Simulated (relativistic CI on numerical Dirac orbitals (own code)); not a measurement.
# Es⁵²⁺: what numerical and physical settings do to a radial Dirac CI calculation

Reference input:

```
atom Es  Z=99  charge=52  electrons=47
nucleus A=252  rms_radius_fm=5.8505
hamiltonian dirac-coulomb  breit=on  qed=on  c_scale=1
orbitals kli  potential=per-configuration
slater_scale 1
correlation none
mixing on
grid step=0.0125 r_max=2.8
scf mixing=0.4 start=green max_iterations=150 tolerance=2e-08 node_fill=0.05
configurations
  [Kr] 4d10 4f
  [Kr] 4d9 4f2
  [Ar] 3d10 4s2 4p5 4d10 4f2
end
```

Computed lowest total energy -31988.88890 Ha, first excitation 189428.7 cm⁻¹, 30 SCF steps. Runs with settings changed; * marks those that are bad on purpose:

```tsv
Changed	Outcome	Lowest level	ΔE (Ha)	First excitation (cm⁻¹)	SCF steps	Message
end of the grid at 8.4 bohr	converged	4p⁶4d¹⁰4f ²F°5/2	1.09e-11	189428.7	30	
SCF mixing 0.2	converged	4p⁶4d¹⁰4f ²F°5/2	-1.62e-09	189428.7	33	
SCF mixing 0.7, QED terms off, Breit term off	converged	4p⁶4d¹⁰4f ²F°5/2	-83.6	195119.9	27	
SCF tolerance 1e-06, start potential thomas-fermi, node fill of the KLI weights 0.01	converged	4p⁶4d¹⁰4f ²F°5/2	0.0179	189327.5	25	
configuration list: no such shell *	refused				0	configuration [Ar] 3d10 4s2 4p5 4d10 2d2: l must be smaller than n
end of the grid at 0.22 bohr *	not converged				29	SCF of 1s2 2s2 2p6 3s2 3p6 3d10 4s2 4p6 4d10 4f stopped: an orbital could not be found
```
